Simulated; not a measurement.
`C=C[SiH](F)Cl` + H–F → `C=C[SiH](F)F` + HCl  (ligand exchange at the Si–Cl bond)

Calculated with an electronic-structure code (gas phase, PBE0-D4/def2-TZVP geometries, no zero-point term in ΔE). CCSD(T)/CBS is the MP2 limit (def2-TZVPP, def2-QZVPP) plus CCSD(T) − MP2 in def2-TZVPP, frozen cores. This one scheme is used for every species. Functionals use def2-TZVPP. B3LYP here is the variant with VWN-RPA as its local correlation; programs differ in this. One conformer a species, not always the lowest.

Task: Is it downhill or uphill in electronic energy at CCSD(T)/CBS, and by how much? (Best estimate.)

Result: Computed: Downhill: ΔE = -0.46 eV.

Task: What do these levels give: B3LYP-D4, r2SCAN0-D4, ωB97X-V, BLYP, HF/def2-QZVPP, MP2/def2-QZVPP? (Estimate.)

Result: The calculation gave: B3LYP-D4 -0.50, r2SCAN0-D4 -0.47, ωB97X-V -0.49, BLYP -0.56, HF/def2-QZVPP -0.64, MP2/def2-QZVPP -0.42 eV.

Largest T1 diagnostic among the species: 0.012.

At CCSD(T), def2-SVP lies −0.06 eV from the extrapolated value and def2-TZVPP −0.05 eV. In def2-TZVPP, CCSD(T) changes the Hartree–Fock value by +0.12 eV (the triples alone add +0.03 eV) and MP2 changes it by +0.18 eV. The D4 term adds +0.05 eV with B3LYP and +0.03 eV with PBE0; it sums over pairs of atoms, weighted by their polarisabilities, and B3LYP, whose exchange is more repulsive, gets the larger term.

Wall-clock times of runs on species here (2 to 9 atoms): CCSD(T)/def2-QZVPP single point (2 runs), 0.75 to 0.95 s each on 2 threads; PBE0-D4/def2-TZVP vibrational analysis (4 runs), 1.2 s to 3.5 min each on 2 to 4 threads. The processor was AMD EPYC 7B13 (where recorded). Some hosts were shared, and the program was a development build.
